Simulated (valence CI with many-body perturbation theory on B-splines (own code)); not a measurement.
The numbers below are computed, except where a source is named.
**Lv LXXVIII in three bases**

Level of theory: relativistic CI+MBPT: three valence electrons over a frozen Dirac-Fock core [Kr], a basis of 7 s, 7 p, 8 d, 6 f, 4 g, 1 h functions for each j, with the one-electron correlation potential Σ1 (screened to all orders), the two-electron term Σ2, the three-electron term Σ3, Breit, model QED; selected single and double excitations, second order for the rest, scaled by the run's own slope (own B-spline code, finite nucleus).

No measured spectrum was set against this ion. As an estimate, large intervals hold to a few tenths of a per cent, small ones and those within an open d or f shell to about a per cent. The list stops below the first excitations out of the core. Only levels of the ground parity were solved; by the run's estimate the other parity begins above the list, which can be wrong where configurations are misplaced. The start configuration was taken from a lighter ion of the sequence.

The reference run has the lowest level (4d3/2^3) J=3/2 and an ionisation energy of 6290.49 eV. Its largest variational space holds 4213 state functions.

Levels are named by their leading jj configuration (3d3/2^4 stands for four electrons in 3d with j = 3/2), which in mixed levels can hold well under half, so a name can repeat and another be missing. Letters in brackets count levels of one name in rising energy.

Changed runs:
A. basis 6 s, 6 p, 5 d, 5 f, 1 g
B. basis 5 s, 5 p, 4 d, 4 f

Excitation energies of the reference run in cm⁻¹, and shifts in cm⁻¹:

```tsv
Level	Reference	A	B
(4d3/2^2 4d5/2) J=5/2 [a]	1486050	-217	-636
(4d3/2^2 4d5/2) J=3/2	1516980	-188	-312
(4d3/2^2 4d5/2) J=9/2	1544970	+13	+183
(4d3/2^2 4d5/2) J=7/2	1550850	-17	+100
(4d3/2^2 4d5/2) J=1/2	1550940	-99	+61
(4d3/2^2 4d5/2) J=5/2 [b]	1698350	+117	+840
Ionisation energy (eV)	6290.49	-0.05	-0.15
```

Time and hardware: 3 timed runs behind this took 35 to 40 s of wall time each, on one thread of Arm Neoverse V1. The hosts were shared with other jobs, which can slow a run.
